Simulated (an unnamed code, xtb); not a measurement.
## C2H2FNa: which of two structures lies lower

Structure X is a singlet given by its coordinates and structure Y is a singlet given by its coordinates. Both are isolated molecules in the gas phase, relaxed with PBE0-D4/def2-TZVP.

X (Å):

```xyz
6

C    -0.2968   -0.9029   -0.7945
C    -1.2238   -1.3070   -0.1386
F     1.9000    0.6146   -0.9285
Na    0.9758    0.6466    0.8275
H     0.6077   -0.4275   -1.2287
H    -2.0680   -1.7086    0.3732
```

Close contacts (Å): C1–C2 1.21, C1–Na4 2.58, F3–Na4 1.98, C1–H5 1.11, C2–H6 1.07, Na4–H5 2.35.

Y (Å):

```json
{"atom": "C", "x (Å)": "-0.8242", "y (Å)": "0.1465", "z (Å)": "0.5483"}
{"atom": "C", "x (Å)": "0.0429", "y (Å)": "-0.8252", "z (Å)": "0.4892"}
{"atom": "F", "x (Å)": "-2.0634", "y (Å)": "0.0056", "z (Å)": "-0.1971"}
{"atom": "Na", "x (Å)": "-1.3242", "y (Å)": "-2.0095", "z (Å)": "-0.8910"}
{"atom": "H", "x (Å)": "-0.9014", "y (Å)": "1.1155", "z (Å)": "1.0322"}
{"atom": "H", "x (Å)": "0.9455", "y (Å)": "-0.6508", "z (Å)": "1.0710"}
```

Close contacts (Å): C1–C2 1.30, C1–F3 1.45, C1–Na4 2.64, C2–Na4 2.28, F3–Na4 2.26, C1–H5 1.09, C2–H6 1.09.

Energies in hartree; the thermal terms are from PBE0-D4/def2-TZVP harmonic frequencies (ideal gas, rigid rotor, one conformer each, 298.15 K, 1 atm) and include the zero-point energy:

```
                                X           Y
E, CCSD(T)/def2-TZVPP  −339.027277  −339.006414
    zero-point energy     0.029296     0.031866
         H(298 K) − E     0.036032     0.037573
         G(298 K) − E     0.000233     0.004415
```

Question: Work out ΔE, ΔE₀, ΔH and ΔG for X → Y in kJ/mol (1 Eh = 2625.50 kJ/mol) and the equilibrium ratio [Y]/[X].

Answer: 1. ΔE = −339.006414 − (−339.027277) = +0.020863 Eh = +54.78 kJ/mol.
2. ΔE₀ = ΔE + ΔZPE = +0.020863 + (+0.002570) Eh = +61.52 kJ/mol.
3. ΔH = ΔE + (+0.001541) Eh = +58.82 kJ/mol.
4. ΔG = ΔE + (+0.004182) Eh = +65.76 kJ/mol, so ΔS = (ΔH − ΔG)/T = −23.3 J/(mol K).
5. kT = 0.9442 mEh, so K = [Y]/[X] = exp(−ΔG/kT) = exp(−26.53) ≈ 3.0 × 10^−12.

Structure X is favoured at this temperature. An error of 4 kJ/mol in ΔG would change K by a factor of 5. Mirror images and further conformers aren't counted.

Other levels gave ΔE = +33.3 (PBE0-D4/def2-TZVP); +59.1 (HF/def2-TZVPP); +69.8 (MP2/def2-TZVPP) kJ/mol. The correlated steps freeze 4 core orbitals; the last core shell of Na is correlated, in a basis made for valence electrons. Programs: unnamed code.

The unnamed code was a development build.
